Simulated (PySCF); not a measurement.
The aim was a calculation of H$_{2}$AlFS$_{2}$, singlet, at a GFN2-xTB geometry (such geometries of metal compounds can be far from the true shape) with CASSCF(6,5)/6-31G run with PySCF.

Input for PySCF:
```python
from pyscf import gto, scf, mcscf
import numpy

mol = gto.M(
    atom='''
Al    0.15832008   -0.34480653    0.06214588
F     0.94310388   -1.70851493    0.55684339
S     0.34907943    1.39436230    1.38627414
H     1.12143983    0.70435825    2.21585655
S    -0.99569200   -0.26043275   -1.79009719
H    -1.32173471    1.01188840   -1.57417485
''',
    basis='6-31g',
    verbose=4,
)

mf = scf.RHF(mol)
mf.kernel()
mc = mcscf.CASSCF(mf, 6, 5)
mc.fix_spin_(ss=0.0)
mc.kernel()
occ = numpy.linalg.eigvalsh(mc.fcisolver.make_rdm1(mc.ci, mc.ncas, mc.nelecas))[::-1]
ss = mc.fcisolver.spin_square(mc.ci, mc.ncas, mc.nelecas)[0]
print('natural occupations', occ.round(4), ' <S^2>', round(ss, 4))
```

Output, abridged:

```
******** <class 'pyscf.scf.hf.RHF'> ********
method = RHF
initial guess = minao
damping factor = 0
level_shift factor = 0
DIIS = <class 'pyscf.scf.diis.CDIIS'>
diis_start_cycle = 1
diis_space = 8
diis_damp = 0
SCF conv_tol = 1e-09
SCF conv_tol_grad = None
SCF max_cycles = 50
direct_scf = True
direct_scf_tol = 1e-13
Set gradient conv threshold to 3.16228e-05
Initial guess from minao.
init E= -1137.70461938141
  HOMO = -0.32147821357602  LUMO = -0.0057584230704959  gap/eV = 8.59117
cycle= 1 E= -1137.48987374031  delta_E= 0.215  |g|= 0.544  |ddm|= 2.24
  HOMO = -0.401923069704364  LUMO = 0.0409147445652556  gap/eV = 12.05023
cycle= 2 E= -1137.55321339723  delta_E= -0.0633  |g|= 0.325  |ddm|= 0.901
  HOMO = -0.406120295721598  LUMO = 0.04736125967997  gap/eV = 12.33986
cycle= 3 E= -1137.57028270115  delta_E= -0.0171  |g|= 0.0339  |ddm|= 0.238
  HOMO = -0.406609073597455  LUMO = 0.0539115391740108  gap/eV = 12.53140
cycle= 4 E= -1137.5708494449  delta_E= -0.000567  |g|= 0.00873  |ddm|= 0.0825
  HOMO = -0.404258852978781  LUMO = 0.0542125707092003  gap/eV = 12.47564
cycle= 5 E= -1137.57089684281  delta_E= -4.74e-05  |g|= 0.00228  |ddm|= 0.025
  HOMO = -0.404855793847855  LUMO = 0.0539333011620085  gap/eV = 12.48429
cycle= 6 E= -1137.57090127769  delta_E= -4.43e-06  |g|= 0.000513  |ddm|= 0.00826
  HOMO = -0.404799486925898  LUMO = 0.0539738706818744  gap/eV = 12.48386
cycle= 7 E= -1137.57090155014  delta_E= -2.72e-07  |g|= 0.000102  |ddm|= 0.00192
  HOMO = -0.404798176195034  LUMO = 0.053958832596356  gap/eV = 12.48341
cycle= 8 E= -1137.57090156041  delta_E= -1.03e-08  |g|= 1.67e-05  |ddm|= 0.000389
  HOMO = -0.404796063800923  LUMO = 0.0539597296112877  gap/eV = 12.48338
cycle= 9 E= -1137.57090156065  delta_E= -2.39e-10  |g|= 3.45e-06  |ddm|= 5.1e-05
  HOMO = -0.404796015885403  LUMO = 0.0539595450961956  gap/eV = 12.48337
Extra cycle  E= -1137.57090156066  delta_E= -9.32e-12  |g|= 1.5e-06  |ddm|= 7.16e-06
converged SCF energy = -1137.57090156066
Traceback (most recent call last):
  File "input.py", line 21, in <module>
  File "site-packages/pyscf/mcscf/mc1step.py", line 870, in kernel
  File "site-packages/pyscf/mcscf/casci.py", line 875, in check_sanity
  File "site-packages/pyscf/mcscf/casci.py", line 825, in ncore
AssertionError
```

**Question.** Find the mistake and give the fix.

**Answer.** The numbers of orbitals and electrons are swapped; PySCF takes orbitals first. The run stops with an error: `AssertionError`. Mend: CASSCF(mf, 5, 6).
```diff
 mf.kernel()
-mc = mcscf.CASSCF(mf, 6, 5)
+mc = mcscf.CASSCF(mf, 5, 6)
 mc.fix_spin_(ss=0.0)
```
The mended run converges to -1137.59275 Eh.
